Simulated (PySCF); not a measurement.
## Structure revision by computed shifts

A compound C5H10O3Si gives the data below (simulated from a calculation) and was assigned the structure `COC(OC)[SiH2]C=C=O`.

$^{13}$C{$^{1}$H} NMR (computed): δ 262.0 (C), 95.3 (C), 58.5 (CH3), 54.2 (CH3), 16.5 (CH2).

$^{1}$H NMR (300 MHz, computed): δ 4.91 (t, 2H), 3.82 (s, 3H), 3.47 (s, 3H), 1.79 (t, 2H).

PySCF 2.14 calculation with structure optimised with GFN2-xTB and shieldings: GIAO PBE0/pcSseg-1; one conformer, gas phase, rapidly exchanging positions averaged, non-relativistic.

References, each an isolated molecule treated in the same way: $^{1}$H and $^{13}$C against TMS.

**Question.** Compare with the shifts computed for the proposed structure, pairing carbons in order of shift.

**Answer.** Structure with atom numbers: `[CH3:1][O:2][CH:3]([O:4][CH3:5])[SiH2:6][CH:7]=[C:8]=[O:9]`. Each H is labelled by its parent atom.

| atom | computed for proposal | given list | difference |
| --- | --- | --- | --- |
| C8 | 182.1 | 262.0 | -79.9 |
| C3 | 104.5 | 95.3 | +9.2 |
| C1 | 55.1 | 58.5 | -3.4 |
| C5 | 55.1 | 54.2 | +0.9 |
| C7 | -8.4 | 16.5 | -24.9 |

The rms difference is 37.7 ppm and the largest -79.9 ppm at C8 (central carbon of a ketene). The proposal also would give 4 carbon signals, not 5. The carbon types in order of shift don't match either: C, CH, CH3, CH3, CH for the proposal against C, C, CH3, CH3, CH2 in the data. The proposal doesn't fit.

**Question.** Which isomer fits?

**Answer.** `CO[SiH2]CC(=C=O)OC`.

1. Carbon types of the structure: 2 × C, 1 × CH2, 2 × CH3, leaving 2 H on heteroatoms.
2. δC 262.0: central carbon of a ketene.
3. δC 95.3: terminal carbon of a ketene.
4. δC 58.5, 54.2: methyl carbon bonded to O; deshielded by the electronegative neighbour.
5. δH 3.82, 3.47: hydrogen on a methyl carbon bonded to O; its carbon carries O, which withdraws density.

Other isomers checked: CO[C@@H]1[C@@H]([SiH3])[C@H]1OC=O (rms 44.3 ppm).

The shifts were computed for this structure.

Shifts are as computed. Against solution values, carbons near 30 ppm lie about +3 ppm off and those near 130 ppm about +5 ppm. Of 1309 compounds with measured shifts, 239 miss one by over three times the rms of a fit or turn the order of signals round; such compounds aren't used in these exercises. Multiplicities follow the n + 1 count of equivalent neighbours, as no J values were calculated; m marks all less simple cases, F and P coupling included.

Timing: 3 timed runs behind this (PBE0/pcSseg-1 NMR shielding; inputs of 19 atoms) took 64 to 85 s of wall time each, on one thread of Arm Neoverse N1. The hosts were shared, so the times are rough.
